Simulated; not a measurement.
Stepwise reaction of `CB([SiH3])[SiH3]` with hydrogen fluoride, as a gas-phase model of exchange steps in deposition or etching. ΔE in kJ/mol.

Calculated with an electronic-structure code (gas phase, PBE0-D4/def2-TZVP geometries, no zero-point term in ΔE). CCSD(T)/CBS is the MP2 limit (def2-TZVPP, def2-QZVPP) plus CCSD(T) − MP2 in def2-TZVPP, frozen cores. This one scheme is used for every species. Functionals use def2-TZVPP. B3LYP here is the variant with VWN-RPA as its local correlation; programs differ in this.

```tsv
step	reaction	PBE-D4	B3LYP-D4	ωB97M-V	CCSD(T)/CBS
1	`CB([SiH3])[SiH3]` + H–F → `CB(F)[SiH3]` + SiH₄	-148.7	-164.5	-167.0	-154.2
```

(1) Give the row of step 2, `CB(F)[SiH3]` + H–F → `CB(F)F` + SiH₄. (An estimate is asked.)

(2) By hand: ΔE of the 2 steps together at CCSD(T)/CBS.

Results:

(1) Computed: 
```
step                               reaction  PBE-D4  B3LYP-D4  ωB97M-V  CCSD(T)/CBS
   2  `CB(F)[SiH3]` + H–F → `CB(F)F` + SiH₄  -174.7    -191.5   -194.8       -184.9
```

(2) (-154.2) + (-184.9) = -339.1 kJ/mol, or -169.6 kJ/mol a step.

In ΔE each step is lower than the one before. All are downhill at CCSD(T)/CBS. PBE-D4 differs from CCSD(T)/CBS by 5.5 to 10.2 kJ/mol a step. Isolated molecules leave out the surface, adducts and barriers. Largest T1 diagnostic: 0.013.

Wall times of runs on species here: PBE0-D4/def2-TZVP vibrational analysis (5 runs), 1.2 s to 2.4 min each. They ran on 2 to 4 threads of AMD EPYC 7R13 or Arm Neoverse V1 (where recorded), plus one NVIDIA H100 GPU for one of the runs. Some shared hosts and GPUs; development build.
